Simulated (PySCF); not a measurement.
Run record for `FCc1ccccc1Cl`: PBE0/def2-SVPD, damping 0.3 at the start, DIIS from the seventh cycle, full TDDFT, 25 singlets.

Method: TDDFT PBE0/def2-SVPD, vertical, gas phase, core orbitals frozen in the response (PySCF 2.14.0, density-fitted response routines). Geometry: GFN2-xTB. The command runs a driver script over a list of jobs; the input below is this job's line of settings and its coordinates in Å.

Command:
```bash
OMP_NUM_THREADS=1 python probes_run.py task.json out
```

Input:
```
{"job": {"kind": "uv", "xc": "PBE0", "basis": "def2-SVPD", "nstates": 25, "ntriplets": 5, "tda": false, "scf": {"damp": 0.3}}, "charge": 0, "multiplicity": 1}
F      2.694536    -1.306242    -0.115570
C      2.183426    -0.041118    -0.005027
C      0.681142    -0.043084    -0.005007
C     -0.047229    -1.219822    -0.106729
C     -1.431163    -1.195879    -0.104814
C     -2.105073     0.008112    -0.001040
C     -1.395516     1.192648     0.101099
C     -0.012302     1.159282     0.099210
Cl     0.871619     2.644075     0.228710
H      2.574105     0.380880     0.929024
H      2.573246     0.536163    -0.852320
H      0.483435    -2.156076    -0.187650
H     -1.982147    -2.120076    -0.184959
H     -3.184085     0.031314     0.000539
H     -1.908407     2.137813     0.182623
```

**Question.** What does the run print?

**Answer.** 
```
damping 0.30 in the first 6 cycles
final grid: 134040 points
cycle   1  E = -829.3906777554  dE =  1.470e+00  |g| = 4.876e-01  |ddm| = 1.657e+01
cycle   2  E = -829.4128315385  dE = -2.215e-02  |g| = 3.682e-01  |ddm| = 2.324e+00
cycle   3  E = -829.4162562469  dE = -3.425e-03  |g| = 3.303e-01  |ddm| = 1.789e+00
cycle   4  E = -829.4155864976  dE =  6.697e-04  |g| = 3.262e-01  |ddm| = 2.026e+00
cycle   5  E = -829.4133628088  dE =  2.224e-03  |g| = 3.309e-01  |ddm| = 2.173e+00
cycle   6  E = -829.3326344276  dE =  8.073e-02  |g| = 6.483e-01  |ddm| = 3.506e+00
cycle   7  E = -829.0146996705  dE =  3.179e-01  |g| = 1.247e+00  |ddm| = 6.529e+00
cycle   8  E = -829.4412583619  dE = -4.266e-01  |g| = 4.681e-02  |ddm| = 4.342e+00
cycle   9  E = -829.4411712803  dE =  8.708e-05  |g| = 5.277e-02  |ddm| = 2.437e-01
cycle  10  E = -829.4417213071  dE = -5.500e-04  |g| = 3.647e-03  |ddm| = 1.216e-01
cycle  11  E = -829.4417240895  dE = -2.782e-06  |g| = 1.842e-03  |ddm| = 2.182e-02
cycle  12  E = -829.4417250407  dE = -9.512e-07  |g| = 3.597e-04  |ddm| = 8.043e-03
cycle  13  E = -829.4417250784  dE = -3.770e-08  |g| = 1.411e-04  |ddm| = 1.860e-03
cycle  14  E = -829.4417250840  dE = -5.621e-09  |g| = 3.611e-05  |ddm| = 5.863e-04
cycle  15  E = -829.4417250844  dE = -3.924e-10  |g| = 1.346e-05  |ddm| = 1.722e-04
converged SCF energy = -829.4417250844

Static polarisability (au): isotropic 93.292, principal 58.104 103.293 118.480

Singlet excitations
state   eV       nm        f      main configurations
  1   5.3434    232.0   0.00256   H->L+1 0.50, H-1->L 0.33, H->L 0.11
  2   5.9487    208.4   0.05809   H->L 0.63, H-1->L+1 0.19, H->L+1 0.11
  3   6.4641    191.8   0.00010   H->L+2 0.94
  4   6.7464    183.8   0.43849   H-1->L 0.56, H->L+1 0.37
  5   6.8453    181.1   0.58579   H-1->L+1 0.70, H->L 0.22
  6   6.9740    177.8   0.00012   H-1->L+2 0.94
  7   7.0173    176.7   0.01424   H->L+3 0.96
  8   7.0858    175.0   0.00004   H-2->L 0.97
  9   7.3042    169.7   0.00290   H-2->L+1 0.95
 10   7.3635    168.4   0.00004   H-1->L+3 0.91
 11   7.5556    164.1   0.00234   H->L+4 0.81, H->L+5 0.10
 12   7.6686    161.7   0.00095   H->L+5 0.83, H->L+4 0.11
 13   7.9039    156.9   0.00852   H-1->L+4 0.95
 14   8.0079    154.8   0.00552   H-4->L 0.77, H-6->L 0.15
 15   8.0385    154.2   0.00000   H-4->L+1 0.64, H-6->L+1 0.24
 16   8.0672    153.7   0.00485   H-1->L+5 0.90
 17   8.1056    153.0   0.01118   H-2->L+2 0.89
 18   8.1579    152.0   0.00036   H-6->L 0.75, H-4->L 0.09
 19   8.1925    151.3   0.00232   H->L+6 0.85
 20   8.2016    151.2   0.05755   H-3->L 0.82
 21   8.2536    150.2   0.00084   H-6->L+1 0.70, H-4->L+1 0.19
 22   8.2620    150.1   0.06030   H-3->L+1 0.84
 23   8.3122    149.2   0.00308   H->L+7 0.61, H->L+9 0.27
 24   8.3974    147.6   0.01075   H->L+8 0.92
 25   8.4653    146.5   0.00313   H->L+9 0.68, H->L+7 0.29

Triplet excitations (Tamm-Dancoff, eV): 4.0296 4.6644 4.7126 5.0978 6.0488
```

H and L stand for HOMO and LUMO; the number after each pair is its weight.

**Question.** Give S1 in cm⁻¹ and kJ/mol.

**Answer.** 5.3434 eV × 8065.54 = 43097 cm⁻¹; × 96.485 = 515.6 kJ/mol.

**Question.** How does the lowest singlet excitation compare with the HOMO–LUMO gap?

**Answer.** HOMO -7.32 eV and LUMO -0.69 eV give a gap of 6.63 eV; S1 at 5.34 eV lies 1.29 eV below it.

In short: SCF converged in 15 cycles with 238 basis and 894 fitting functions; HOMO -7.32 eV, LUMO -0.69 eV; lowest singlet 5.34 eV; lowest triplet 4.03 eV (Tamm–Dancoff); mean polarisability 93.3 au.

**Question.** How long does this job take on one thread of an Intel Xeon at 2.50 GHz, shared host? And the peak memory of the process?

**Answer.** About 3.7 min (density and orbital grids were written too), with 0.96 GiB resident at the peak, the Python interpreter and its libraries included.

Shape of the structure used: `[F:1][CH2:2][c:3]1[cH:4][cH:5][cH:6][cH:7][c:8]1[Cl:9]`: F1–C2–C3–C4 0°.

One conformer stands for the species.
